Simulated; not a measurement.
Input:

Input:
```yaml
crystal:
  periodic: [false, false, false]
  atoms:
    - {symbol: Sb, position_ang: [-0.33499307, -0.17820561, 0.48278344]}
    - {symbol: Cl, position_ang: [-0.34556622, 1.85082420, -0.72811364]}
    - {symbol: Cl, position_ang: [1.35054544, -1.31620737, -0.72023668]}
basis:
  gaussian:
    orbitals: def2-TZVP
hamiltonian:
  xc: {name: SVWN5}
magnetization: {spin_polarized: true, initial_magnetization: 1}
relax: {f_tol: 0.003, max_steps: 100}
```

Predict the final energy.

-1157.43643 Eh (SVWN5/def2-TZVP). The basis has 124 functions.

It need not be the lowest isomer of its formula.
